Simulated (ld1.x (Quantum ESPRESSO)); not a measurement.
# Bk, TM semilocal: configuration errors across variants

* Element: berkelium
* Generator: ld1.x (Quantum ESPRESSO) 7.5
* Type: norm-conserving Troullier–Martins (semilocal form)
* Functional: BP86
* Relativity: scalar-relativistic
* Frozen core: [Xe] 4f14 5d10 5f8
* Valence charge: 11
* Reference configuration: 6s2 6p6 6d1 7s2 7p0
* Partial waves: 6s (bound): rc 1.55 bohr; 6d (bound): rc 2.20 bohr; 6p (bound): rc 2.70 bohr
* Local potential: the p channel
* Core correction: none

Occupied shells without a wave of their own: 7s. They enter only through the test configuration that unscreens the potential.

All-electron excitation energies from the reference (eV): (1) 6s2 6p6 6d1 7s1 7p0 7.436; (2) 6s2 6p6 6d1 7s0 7p0 20.605; (3) 6s2 6p6 6d0 7s0 7p0 39.449; (4) 6s2 6p6 6d0 7s2 7p0 5.270; (5) 6s2 6p5 6d1 7s2 7p0 31.358.

A semilocal file is local in each channel, so a ghost entry of none says nothing of the separable form that plane-wave codes build from it.

For the base: The 7s level has no wave, so the channel is fitted at the deeper level alone: the likely source of the large errors.

Tests that are not counted but printed errors over 1 eV. “base”: 6s2 6p6 6d0 7s2 7p1 (an occupied level unbound or not found, printed error -38.9 eV); 6s2 6p6 6d1 7s0 7p2 (pseudo-atom not self-consistent, printed error -731 eV). “all radii scaled by about 0.75 (s 1.16, p 2.04, d 1.66 bohr)”: 6s2 6p6 6d0 7s2 7p1 (converged, but collapsed or in another state, printed error -38.1 eV); 6s2 6p6 6d1 7s0 7p2 (an occupied level unbound or not found, printed error -18.1 eV). “all radii scaled by about 1.07 (s 1.66, p 2.88, d 2.36 bohr)”: 6s2 6p6 6d0 7s2 7p1 (pseudo-atom not self-consistent, printed error +3.1 eV); 6s2 6p6 6d1 7s0 7p2 (converged, but collapsed or in another state, printed error -22.3 eV). “all radii scaled by about 1.21 (s 1.86, p 3.26, d 2.66 bohr)”: 6s2 6p6 6d0 7s2 7p1 (solver errors, printed error -684 eV); 6s2 6p6 6d1 7s0 7p2 (converged, but collapsed or in another state, printed error -23.8 eV). “all radii scaled by about 1.29 (s 2.00, p 3.48, d 2.84 bohr)”: 6s2 6p6 6d0 7s2 7p1 (an occupied level unbound or not found, printed error -2.0 eV); 6s2 6p6 6d1 7s0 7p2 (converged, but collapsed or in another state, printed error -27.0 eV).

The file “all radii scaled by about 1.21 (s 1.86, p 3.26, d 2.66 bohr)” misses its own reference levels by 0.7 eV. The file “all radii scaled by about 1.29 (s 2.00, p 3.48, d 2.84 bohr)” misses its own reference levels by 1.2 eV. The file “all radii scaled by about 1.40 (s 2.16, p 3.78, d 3.08 bohr)” misses its own reference levels by 1.8 eV.

Errors AE − PS in meV (a dash: test not solved or not reliable):

| change | (1) | (2) | (3) | (4) | (5) | bound ghosts |
| --- | --- | --- | --- | --- | --- | --- |
| base | -193 | -479 | -723 | -23 | -296 | none |
| all radii scaled by about 0.75 (s 1.16, p 2.04, d 1.66 bohr) | -165 | -407 | -640 | -23 | -262 | none |
| all radii scaled by about 1.07 (s 1.66, p 2.88, d 2.36 bohr) | -298 | -747 | -1083 | -25 | -290 | none |
| all radii scaled by about 1.21 (s 1.86, p 3.26, d 2.66 bohr) | -882 | -2246 | -3082 | -34 | -248 | none |
| all radii scaled by about 1.29 (s 2.00, p 3.48, d 2.84 bohr) | -1598 | -4081 | -5485 | -49 | -220 | none |
| all radii scaled by about 1.40 (s 2.16, p 3.78, d 3.08 bohr) | -2258 | -5843 | -7311 | +327 | +547 | none |

(1) Give the same row for: all radii scaled by about 1.15 (s 1.78, p 3.10, d 2.52 bohr).

Answers

(1) -577, -1463, -2041, -29, -270; bound ghosts: none. Not counted: 6s2 6p6 6d0 7s2 7p1 (converged, but collapsed or in another state, printed error -38.1 eV); 6s2 6p6 6d1 7s0 7p2 (converged, but collapsed or in another state, printed error -26.4 eV).

Run times: 7 timed runs behind this took 4 to 5.3 s of wall time each (median 4.2 s), on one thread (processor not recorded).
